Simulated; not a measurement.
Nb+, configuration [Kr] 4d4. Method: Dirac Kohn-Sham, PBE, spin-unpolarised, spherical densities, finite nucleus; open shells fill j = l - 1/2 first; Fermi nuclear charge, rms radius 4.324 fm; computed with a radial shooting solver on a logarithmic mesh with Libxc functionals.

Normalised radial functions P(r) = r R(r) (large component), r in bohr:

r           4s1/2
0.004273   0.1108
0.005608   0.1352
0.007421   0.1625
0.009818   0.1895
0.01289    0.2110
0.01705    0.2210
0.02238    0.2092
0.02961    0.1627
0.03918    0.0712
0.05143   -0.0606
0.06805   -0.2185
0.08932   -0.3416
0.1182    -0.3561
0.1564    -0.1874
0.2053     0.1364
0.2716     0.4752
0.3565     0.5644
0.4717     0.2447
0.6241    -0.3747
0.8191    -0.9107
1.084     -1.0694
1.423     -0.8226
1.882     -0.4280
2.491     -0.1483
3.269     -0.0337
4.325     -0.0041
5.677     -0.0003
7.512     0.0000

4s1/2: eigenvalue -64.647 eV, 3 radial nodes at r = 0.0458, 0.185, 0.531 bohr, <r> = 1.16 bohr, 90 % of the charge inside 1.69 bohr.

Timing: the run behind this needed 0.11 s of wall time on one thread of Intel Xeon Platinum 8488C. The host was shared, so the time is rough.
